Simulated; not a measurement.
Results of a calculation; reference values are marked as such.
Md85+, 16 electrons, occupied as [Ne] 3s2 3p4. Level of theory: Dirac Kohn-Sham, LB94 model potential, spin-unpolarised, spherical densities, finite nucleus; open shells fill j = l - 1/2 first; Fermi nuclear charge, rms radius 5.89 fm (estimated from 0.836 A^(1/3) + 0.57 fm) (a radial shooting solver on a logarithmic mesh with Libxc functionals).

Normalised radial functions P(r) = r R(r) (large component), r in bohr:

```
   r/bohr * 3s1/2, o 3p1/2, + 3d3/2 (the largest magnitude, 3.24, reaches the edge; | marks zero, & curves that meet)
 0.001054                             + o    *
 0.001298                             + o     *
 0.001611                             + o     *
 0.001999                             +  o     *
 0.002481                             +  o      *
 0.003055                             +   o     *
 0.003791                             +    o     *
 0.004705                             +     o    *
 0.005839                             +       o *
 0.007247                             +        &
 0.008923                             |+    *    o
  0.01107                             |+ *         o
  0.01374                            *| +            o
  0.01706                       *     |  +            o
    0.021                  *          |   +            o
  0.02607              *              |     +         o
  0.03235             *               |        +  o
  0.04015               *             |      o     +
  0.04943                     *     o |                +
  0.06135                 o           |  *                 +
  0.07614        o                    |              *         +
   0.0945   o                         |                       * +
   0.1164   o                         |                       +  *
   0.1444        o                    |                  +   *
   0.1792                o            |           +  *
   0.2224                       o     |     +*
   0.2739                           o | &
   0.3399                             o&
   0.4218                             &
```

3s1/2: eigenvalue -14510.2 eV, 2 radial nodes at r = 0.0131, 0.0579 bohr, <r> = 0.120 bohr, 90 % of the charge inside 0.177 bohr. 3p1/2: eigenvalue -14223.4 eV, 1 radial node at r = 0.0476 bohr, <r> = 0.111 bohr, 90 % of the charge inside 0.168 bohr. 3d3/2 (empty): eigenvalue -12155.2 eV, 0 radial nodes, <r> = 0.109 bohr, 90 % of the charge inside 0.167 bohr.

Cost: the calculation behind this needed 0.06 s of wall time on one thread (processor not recorded).
